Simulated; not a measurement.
[Cu(CO)2]+ (CuC₂O₂⁺), relaxed as a singlet with RKS B3LYP-D4/def2-SVP, starting from the GFN2-xTB geometry. Force threshold 0.02 eV/Å.

Start:

```xyz
5

Cu   -0.006    0.005    0.012
C    -0.275    1.622   -1.010
O    -0.421    2.555   -1.596
C     0.270   -1.621    1.011
O     0.432   -2.561    1.583
```

Problem. Estimate the energy that the relaxation releases and the steps that it takes.

Solution. 0.2 kcal/mol, in 4 steps; 5.5 s on 4 threads of Arm Neoverse V1 on a shared host. No frequencies were taken in this run, so the end may be a saddle point.

Problem. Does the start keep its bonding and symmetry?

Solution. By distances, no bond broke or formed. The bond that changes most is C2–O3, from 1.11 to 1.12 Å (atoms count from 1). Point group D∞h at the start, D∞h at the end, both within 0.05 Å.

Problem. Predict the relaxed structure.

Solution. 
```tsv
atom	x (Å)	y (Å)	z (Å)
Cu1	-0.001	0.001	0.002
C2	-0.272	1.625	-1.010
O3	-0.428	2.566	-1.597
C4	0.271	-1.625	1.011
O5	0.430	-2.567	1.595
```
Bond lengths: 2 × C–Cu 1.93 Å; 2 × C–O 1.12 Å.
